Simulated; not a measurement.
Species: Ra I. Configuration: [Xe] 4f14 5d10 6s1.75 6p6 7s2 7p0.25 (fractional occupations, a model configuration).

Method: Dirac Kohn-Sham, PBE, spin-unpolarised, spherical densities, finite nucleus; open shells fill j = l - 1/2 first; Fermi nuclear charge, rms radius 5.7211 fm; computed with a radial shooting solver on a logarithmic mesh with Libxc functionals.

Energy parts (hartree):
total: -25038.4101
kinetic: 29959.3381
electron-nucleus: -64001.3976
Hartree: 9445.0916
exchange-correlation: -441.4422

Orbitals (lengths in bohr, moments of r in powers of bohr; <r^-3> diverges for s and p1/2; r(max) is where P^2 peaks; r(90%) holds 90 % of the orbital's charge):
orbital  occ.  eigenvalue (hartree)  <r^-3>    r(max)  r(90%)  small-component weight
1s1/2       2             -3818.321       -  0.008784  0.0269                1.15e-01
2s1/2       2             -701.1096       -   0.05190  0.0954                2.68e-02
2p1/2       2             -675.5742       -   0.03743  0.0829                2.70e-02
2p3/2       4             -562.5717   30080   0.04586  0.0957                2.32e-02
3s1/2       2             -173.9279       -    0.1462   0.232                9.14e-03
3p1/2       2             -162.2211       -    0.1357   0.224                9.10e-03
3p3/2       4             -136.4995    7319    0.1525   0.248                8.00e-03
3d3/2       4             -117.4676    1296    0.1177   0.223                7.89e-03
3d5/2       6             -112.1328    1022    0.1223   0.229                7.60e-03
4s1/2       2             -42.70546       -    0.3265   0.493                3.25e-03
4p1/2       2             -37.48394       -    0.3229   0.497                3.15e-03
4p3/2       4             -30.93621    1879    0.3561   0.547                2.73e-03
4d3/2       4             -22.48213   308.2    0.3450   0.561                2.52e-03
4d5/2       6             -21.26561   237.0    0.3547   0.576                2.42e-03
4f5/2       6             -10.20073   56.30    0.3059   0.602                2.07e-03
4f7/2       8              -9.89827   52.97    0.3103   0.610                2.03e-03
5s1/2       2              -8.92106       -    0.6901    1.04                9.82e-04
5p1/2       2              -6.97674       -    0.7143    1.10                8.92e-04
5p3/2       4              -5.54081   409.4    0.7868    1.21                7.53e-04
5d3/2       4              -2.71135   52.72    0.8677    1.43                5.67e-04
5d5/2       6              -2.50718   39.91    0.8928    1.48                5.37e-04
6s1/2    1.75              -1.32475       -     1.519    2.38                2.19e-04
6p1/2       2              -0.80662       -     1.683    2.75                1.68e-04
6p3/2       4              -0.59523   58.09     1.887    3.13                1.31e-04
6d3/2       0              -0.07374   2.776     2.818    6.12                4.10e-05
6d5/2       0              -0.06346   1.950     2.977    6.51                3.62e-05
7s1/2       2              -0.13492       -     4.000    6.71                2.77e-05
7p1/2    0.25              -0.05667       -     5.073    8.97                1.52e-05
7p3/2       0              -0.04113   4.307     5.719    10.2                1.19e-05

The highest occupied level is 7p1/2 at -1.542 eV. The configuration is held as typed, so some empty levels lie below it. The density falls to 0.001 e/bohr^3 at r = 5.61 bohr.

Time and hardware: the calculation behind this took 0.2 s (wall time) on one thread (processor not recorded).
